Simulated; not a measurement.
Reactions of `C=NC[O][SbH2]`.

Computed with an electronic-structure code on PBE0-D4/def2-TZVP structures; ΔE is electronic, products minus reactants. CBS: MP2 limit from def2 TZ/QZ plus the TZ coupled-cluster correction, frozen cores. This one scheme is used for every species, atoms too. No spin–orbit coupling; open shells (•) take unrestricted orbitals. Spin–orbit coupling would lower the free atoms: a little for C, O. Elements past krypton have def2 core potentials. For Sb outer-core shells are correlated without core-valence functions, so the limit isn't a true one: a few kJ/mol of doubt a bond, and 10 to 20 or more in all where bonds break to atoms. Each species was taken in one conformer, which may not be the lowest.

Task: Order these by ΔE at CCSD(T)/CBS, lowest first. (Estimate.)
A. `C=NC[O][SbH2]` → `C/C(O)=[N]\[SbH2]`
B. `C=NC[O][SbH2]` + `C[SiH]([SiH3])[SiH3]` → `C[SiH]([SiH3])[SbH2]` + `C=NCO[SiH3]`
C. `C=NC[O][SbH2]` + `[SiH3]S` → `C=NCS[SiH3]` + `[OH][SbH2]`
D. `C=NC[O][SbH2]` + `N[SiH3]` → `[SiH3][NH][SbH2]` + `C=NCO`
E. `C=NC[O][SbH2]` + NH₃ → `[NH2][SbH2]` + `C=NCO`
F. `C=NC[O][SbH2]` + `[SiH3]C([SiH3])S` → `[SiH3][CH](S)[SbH2]` + `C=NCO[SiH3]`
G. `C=NC[O][SbH2]` → 2 C• + 6 H• + N• + O• + Sb•
H. `C=NC[O][SbH2]` + SiH₄ → `[SiH3]C[O][SbH2]` + `C=N`

Result: B (-1.30 eV), A (-0.90 eV), F (-0.69 eV), C (-0.18 eV), H (-0.01 eV), D (+0.12 eV), E (+0.30 eV), G (+39.71 eV).

Largest T1 diagnostic: 0.015, for `C/C(O)=[N]\[SbH2]`.

Wall-clock times of runs on species here (4 to 14 atoms): PBE0-D4/def2-TZVP relaxation (18 runs), 2 s to 2.2 min each; PBE0-D4/def2-TZVP vibrational analysis (15 runs), 7.5 s to 7.9 min each. They ran on 2 to 4 threads of various AMD EPYC, Arm Neoverse and Intel Xeon processors (where recorded). Some hosts were shared with other jobs. The program was a development build.
